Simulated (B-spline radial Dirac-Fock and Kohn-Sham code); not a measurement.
# Compton profile of U⁵⁸⁺

System: the U⁵⁸⁺ ion in the configuration [Ar] 3d10 4s2 4p4.

Level of theory: the impulse approximation on relativistic Hartree-Fock (Dirac-Fock) wave functions, averaged over the configuration; an atomic code on a B-spline grid. pz is in atomic units of momentum; subshell profiles are per electron, for a selection of subshells; open shells are spread over both j values by their weights.

```tsv
pz	J total	J 3s1/2	J 3d5/2	J 4p3/2
0	1.172	0.0567	0.0244	0.0656
0.5	1.169	0.0565	0.0244	0.0656
0.6	1.168	0.0564	0.0244	0.0656
0.8	1.164	0.0561	0.0244	0.0656
1	1.160	0.0558	0.0244	0.0655
1.2	1.154	0.0554	0.0244	0.0655
1.4	1.148	0.0550	0.0244	0.0654
1.6	1.140	0.0544	0.0244	0.0652
1.8	1.132	0.0539	0.0244	0.0650
2	1.123	0.0532	0.0244	0.0647
2.5	1.096	0.0514	0.0244	0.0634
3	1.065	0.0492	0.0244	0.0615
4	0.9910	0.0441	0.0244	0.0550
5	0.9100	0.0383	0.0243	0.0455
7	0.7571	0.0266	0.0241	0.0246
10	0.5957	0.0130	0.0229	0.00847
15	0.4063	0.00500	0.0176	0.00654
20	0.2580	0.00456	0.0110	0.00280
30	0.1128	0.00242	0.00300	0.000531
40	0.05684	0.000622	0.000734	0.000466
60	0.01934	0.000144	5.55e-05	0.000142
100	0.004630	8.81e-05	1.08e-06	1.03e-05
```

J(0) = 1.172. The 4s1/2 subshell gives the largest part, 16 %.

Mean momentum ⟨p⟩ by subshell (a.u.): 1s1/2 111, 2s1/2 39.6, 2p1/2 51.4, 2p3/2 41.4, 3s1/2 20.1, 3p1/2 23.8, 3p3/2 20.9, 3d3/2 25.0, 3d5/2 24.1, 4s1/2 12.4, 4p1/2 13.9, 4p3/2 12.9.

Values without a named source are computed, but for edge energies of neutral atoms, which are taken from tables.
